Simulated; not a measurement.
Q: The mean radii <r> (bohr) of the occupied orbitals of an atom or ion are listed with their occupations. Method: Dirac Kohn-Sham, BP86, spin-unpolarised, spherical densities, finite nucleus; Fermi nuclear charge, rms radius of each element as measured or else 0.836 A^(1/3) + 0.57 fm; computed with a radial shooting solver on a logarithmic mesh with Libxc functionals.

orbital     occ.      <r>
1s1/2          2  0.01106
2s1/2          2  0.04547
2p1/2          2  0.03592
2p3/2          4  0.04809
3s1/2          2   0.1195
3p1/2          2   0.1111
3p3/2          4   0.1328
3d3/2          4   0.1136
3d5/2          6   0.1197
4s1/2          2   0.2569
4p1/2          2   0.2531
4p3/2          4   0.2936
4d3/2          4   0.2860
4d5/2          6   0.2973
4f5/2          6   0.2779
4f7/2          8   0.2833
5s1/2          2   0.5152
5p1/2          2   0.5270
5p3/2          4   0.6087
5d3/2          4   0.6532
5d5/2          6   0.6789
6s1/2          2    1.064
6p1/2          2    1.139
5f5/2    4.71429   0.8244
5f7/2    6.28571   0.8416
6p3/2          4    1.321

Name the element and its charge. Open shells, if any, are shared by 2j + 1.

A: Z = 105, dubnium, charge +8: Db8+ in [Rn] 5f11. The 1s radius gives Z: for a bare nucleus <r> = (2 gamma + 1)/(2Z) with gamma = sqrt(1 - (Z/c)^2), 0.01088 bohr for Z = 105, and screening makes it slightly larger (0.01106 here). The occupations add up to 97, and the charge is Z minus that.

Run time: the run behind this took 0.25 s of wall time on one thread (processor not recorded).
